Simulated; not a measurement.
Results of a calculation; reference values are marked as such.
How relativity changes the ionisation of the seaborgium ion Sg13+ ([Rn] 5f7) to Sg14+ ([Rn] 5f6). Spin-unpolarised spherical Kohn-Sham, LDA (Slater exchange, Perdew-Wang correlation), point nucleus unless stated (finite: rms radius 5.9666 fm), a radial shooting solver on a logarithmic mesh with Libxc functionals. A level marked "c x" has the speed of light scaled by that factor and shares open shells by 2j + 1; other Dirac levels either fill j = l - 1/2 first or share by 2j + 1.

| level | E(Sg13+) (hartree) | E(Sg14+) (hartree) | IE (eV) | HOMO | <r> HOMO (bohr) |
|---|---|---|---|---|---|
| non-rel. | -35859.9440 | -35848.7914 | 303.48 | 6p | 1.199 |
| scalar-rel. | -40461.0104 | -40450.5728 | 284.02 | 6p | 1.141 |
| scalar-rel., finite nucleus | -40381.5318 | -40371.0910 | 284.11 | 6p | 1.141 |
| Dirac, 2j+1 shares | -40754.8757 | -40744.4895 | 282.62 | 6p3/2 | 1.180 |
| Dirac, low j first | -40755.4093 | -40745.1196 | 280.00 | 6p3/2 | 1.181 |
| Dirac, 2j+1 shares, finite nucleus | -40672.5950 | -40662.2049 | 282.73 | 6p3/2 | 1.180 |
| Dirac, c x 1.5 | -37580.5328 | -37569.6972 | 294.85 | 6p3/2 | 1.189 |
| Dirac, c x 10 | -35893.8615 | -35882.7157 | 303.29 | 6p3/2 | 1.199 |

NIST Atomic Spectra Database: 285 eV (theoretical). The relativistic part of the total energy of Sg13+ is -4813 hartree (Dirac, 2j+1 shares, finite nucleus), 13 % of the non-relativistic value. Spin polarisation and multiplet splitting of open shells are left out at every level.

Beside tabulated values, note that relativity, absent from the non-relativistic runs, is large for the heavy elements, and spin-unpolarised runs miss the spin-polarisation part of the exchange energy of open shells, and scalar-relativistic runs lack spin-orbit coupling.

Timing: 16 timed runs behind this needed 0.13 to 0.19 s of wall time each (median 0.18 s), on one thread (processor not recorded).
